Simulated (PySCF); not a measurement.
These compounds are isomers of formula C$_{5}$H$_{10}$O$_{3}$Si.

A. SMILES C(O/C(=C\C)[SiH3])(=O)OC
B. SMILES [C@@H](C=C)([SiH3])OC(=O)OC
C. SMILES CO[C@@H]1[C@@H]([SiH3])[C@H]1OC=O

Spectrum 1. ¹³C{¹H} NMR (computed): δ 166.9 (CH), 68.7 (CH), 61.2 (CH3), 58.4 (CH), 9.9 (CH).

Spectrum 2. ¹³C{¹H} NMR (computed): δ 162.8 (C), 145.2 (CH), 118.1 (CH2), 74.9 (CH), 56.3 (CH3).

Spectrum 3. ¹³C{¹H} NMR (computed): δ 165.3 (C), 155.8 (C), 133.4 (CH), 56.4 (CH3), 15.0 (CH3).

Computed data (PySCF 2.14): PBE0/pcSseg-1 with gauge-including orbitals, geometry from GFN2-xTB. Relativity neglected, one computed conformer, in vacuum, one averaged value for each set of equivalent atoms.

Chemical shifts δ = σref − σ; ¹³C (σ = 186.93 ppm) against TMS, all at this level. Shifts are as computed. Against solution values, carbons near 30 ppm lie about +3 ppm off and those near 130 ppm about +5 ppm. Of 1211 compounds with measured shifts, 218 miss one by over three times the rms of a fit or turn the order of signals round; such compounds aren't used in these exercises.

**Question.** Match each spectrum to its structure.

**Answer.** 1–C, 2–B, 3–A.

- Spectrum 1 (C): 5 ¹³C signals; δC 166.9 is an ester carbonyl carbon; δC 68.7 is a three-membered-ring carbon.
- Spectrum 2 (B): 5 ¹³C signals; δC 162.8 is a carbonate carbon; δC 145.2 is an alkene CH.
- Spectrum 3 (A): 5 ¹³C signals; δC 165.3 is a carbonate carbon; δC 155.8 is an alkene carbon bearing oxygen.

Timing: 3 timed runs behind this (PBE0/pcSseg-1 NMR shielding; inputs of 19 atoms) took 64 s to 2.4 min of wall time each, on one thread of AMD EPYC or Arm Neoverse N1. The hosts were shared with other jobs.
